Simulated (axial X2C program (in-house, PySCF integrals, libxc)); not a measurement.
# What spin–orbit coupling does to McCl

All values were computed with an in-house relativistic program for diatomic molecules. Spin-free means the one-electron spin-free X2C Hamiltonian; two-component (2c) means X2C with spin–orbit coupling and atomic mean-field two-electron Coulomb and Gaunt terms, so the difference of the two also holds small scalar two-electron terms. Basis: Mc dyall-v2z [12s14p11d7f], Cl dyall-v2z [6s6p1d] (cores contracted in-house); Gaussian nuclei, density fitting, unrestricted open shells. Masses: Mc 290 u (mass number), Cl 34.969 u.

Spin-free state: M_S = 1, Λ = 0 (beyond evenly filled blocks: π+α, π-α); fragments Mc + Cl.

| level | Re (Å) | ωe (cm⁻¹) | De (eV) | μ (D) |
| --- | --- | --- | --- | --- |
| PBE0 | 2.573 | 306.7 | 2.872 | -4.51 |
| r2SCAN | 2.586 | 302.3 | 2.899 | -4.47 |
| TPSSh | 2.587 | 302.3 | 2.990 | -4.42 |

Dipoles are positive if Cl is the positive end.

Two-component determinant lowest at the distance of the search:

Ω = 0 (closed shell); fragments Mc + Cl.

```csv
level,Re (Å),ωe (cm⁻¹),De (eV),μ (D)
PBE0,2.759,239.9,3.444,-7.37
r2SCAN,2.766,239.2,3.575,-7.20
TPSSh,2.770,237.5,3.563,-7.24
```

(1) From the two tables, how do the constants change at the PBE0 level (2c against spin-free)?

The state is one determinant whose occupation by symmetry is held fixed; it was picked as the lowest of a PBE0 search that is not exhaustive. Closed shells are restricted here (equal orbitals for both partners); the stretched side of such a curve lies too high. Dissociation energies refer to the lowest single-determinant-based atoms at the same level and basis. The 2c atoms are single determinants rather than J levels; their spin–orbit lowering is only partly caught, and De is too large by that part. This holds for PBE0, r2SCAN, TPSSh. Other states lie close and PBE0, whose exact exchange favours high spin, may order them wrongly; the determinant shown need not be the ground state. The nearest other spin-free determinant of the search, M_S = 0, Λ = 2, lies 0.72 eV up at the distance of the search. The functionals have no current-density term, which raises determinants with orbital currents, atoms included. The 2c closed shell (π1/2)² is the Ω = 0⁺ component of the spin-free π² triplet, mixed with the ¹Σ⁺ state; no single spin-free determinant represents it.

Results:

(1) At the PBE0 level Re rises by 0.186 Å and ωe decreases by 66.8 cm⁻¹; De is not compared, since the atomic limits differ or miss part of their spin–orbit lowering.

Time and hardware: 6 timed runs behind this (inputs of 2 atoms) took 4.8 to 11 s of wall time each (median 6.7 s), on one thread of Intel Xeon at 2.3 GHz. The hosts were shared with other jobs.
